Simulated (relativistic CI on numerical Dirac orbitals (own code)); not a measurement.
Calculated at this level of theory: Dirac-Coulomb-Breit CI, KLI orbitals optimised for each configuration, a model potential for QED, unscaled Slater integrals (own radial code, finite nucleus).

The strongest absorption lines from the ground level of an ion, among the configurations computed and to levels below about 5180 eV (vacuum wavelength in Å, gf): 2.5949 (0.55), 2.5969 (0.72), 2.6009 (1.6), 2.6018 (1.2), 2.8204 (0.89), 2.8290 (0.59), 12.046 (1.5), 12.565 (0.51).

Problem. Which ion is it?
A. Bh LXXXIV
B. Fl LXXXIX
C. Bh LXXX
D. Bh LXXXII

Solution. D. Bh LXXXII has 26 electrons and the ground level 3s2 3p6 3d8 3F_4; the strongest line goes to 3s2 3p5 3d8 4s 3G°_5. The pattern of lines fixes the number of electrons, and along that sequence the line energies rise steadily with the charge (about as its square where n changes within one kind of shell, about linearly where n is kept but much faster in heavy ions where fine structure, which grows about as Z⁴, sets the gap, and irregularly where shells cross), which fixes Z. Configurations outside the model, such as inner-shell arrays, can give stronger lines. At this charge energies of transitions that change n are usually good to better than 1 %, and those within a shell (Δn = 0) to a few per cent.

LS names give the leading component of a level, which can be under half, so a name can repeat, a term be missing and a line seem to break the LS rules.

Time and hardware: the run behind this took 1.1 s (wall time) on one thread (processor not recorded).
